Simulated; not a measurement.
The cluster Li₂Si₄. Total charge 0; singlet. Geometry relaxed at B3LYP-D4/def2-SVP.

```
atom    x (Å)    y (Å)    z (Å)
 Li1  -0.0561   2.2279   0.0360
 Li2  -1.8320  -1.4464  -1.3382
 Si3   0.6941  -0.6904   1.8282
 Si4   0.4927  -0.7162  -1.2025
 Si5  -1.0719   0.0351   0.5327
 Si6   1.7732   0.5901   0.1438
```

The restricted singlet is unstable towards broken spin symmetry in Hartree–Fock (as tested in another run); at B3LYP-D4/def2-SVP this wasn't settled. The structure comes from a short search, and lower isomers may exist.

**Question.** Estimate the harmonic wavenumbers at RKS B3LYP-D4/def2-SVP (unscaled). Is this a minimum?

**Answer.** 63, 97, 187, 203, 256, 277, 294, 359, 428, 432, 456, 503 cm⁻¹. Yes, no mode is imaginary beyond noise. Zero-point energy 21.3 kJ/mol. It took 57 s on 4 threads of Arm Neoverse N1 on a shared host.
